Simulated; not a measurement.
`BN=C` + `CC=N` → `BN=CC` + `C=N` at 600 K and 1 bar (ligand exchange at a B–N bond).

Isolated molecules relaxed with PBE0-D4/def2-TZVP; ΔE leaves out vibrations. CBS: MP2 limit from def2 TZ/QZ plus the TZ coupled-cluster correction, frozen cores. This one scheme is used for every species. Each species was taken in one conformer, which may not be the lowest.

```json
{"species": "`BN=C`", "CCSD(T)/CBS energy (Eh)": "-119.93970", "H − E (kJ/mol)": "171.2", "S (J/(mol·K))": "306.0"}
{"species": "`CC=N`", "CCSD(T)/CBS energy (Eh)": "-133.79309", "H − E (kJ/mol)": "216.6", "S (J/(mol·K))": "315.6"}
{"species": "`BN=CC`", "CCSD(T)/CBS energy (Eh)": "-159.20986", "H − E (kJ/mol)": "258.6", "S (J/(mol·K))": "369.6"}
{"species": "`C=N`", "CCSD(T)/CBS energy (Eh)": "-94.52360", "H − E (kJ/mol)": "129.6", "S (J/(mol·K))": "259.4"}
```

H − E and S are ideal-gas, rigid-rotor, harmonic terms from PBE0-D4/def2-TZVP, for one conformer and one mirror image of each species. 1 Eh = 2625.50 kJ/mol, R = 8.31446 J/(mol·K).

Task: By hand: ΔE, ΔH, ΔS and ΔG.

Result: ΔE = (-159.20986) + (-94.52360) − (-119.93970) − (-133.79309) = -0.00067 Eh = -1.8 kJ/mol. Δ(H − E) = 258.6 + 129.6 − 171.2 − 216.6 = 0.4, so ΔH = -1.4 kJ/mol. ΔS = 369.6 + 259.4 − 306.0 − 315.6 = 7.4 J/(mol·K). ΔG = -1.4 − 600 × (7.4)/1000 = -5.8 kJ/mol.

Task: By hand: the equilibrium constant, and the temperature at which ΔG would vanish if ΔH and ΔS stayed fixed.

Result: log₁₀ K = −ΔG/(RT ln 10) = 0.5. ΔH and −TΔS have one sign here, so there is no such temperature. One of them is within its doubt of zero, so this could turn.

TΔS isn't small against ΔH here. The sign of ΔG lies within the doubt. A doubt of 5 kJ/mol in ΔE shifts log₁₀ K by 0.4 here. Other conformers and mirror images would add mixing entropy, several J/(mol·K) or more a flexible species. These are equilibria of isolated gas molecules and say nothing of rates. Largest T1 diagnostic: 0.016 (customary marks: 0.02 for closed shells, 0.045 for open ones).

Wall times of runs on species here (5 to 10 atoms): PBE0-D4/def2-TZVP relaxation (4 runs), 8 to 25 s each; PBE0-D4/def2-TZVP vibrational analysis (4 runs), 11 s to 1.7 min each. They ran on 2 threads of Arm Neoverse V1 or Arm Neoverse V2 (where recorded). Some hosts were shared, so the times are rough. The program was a development build.
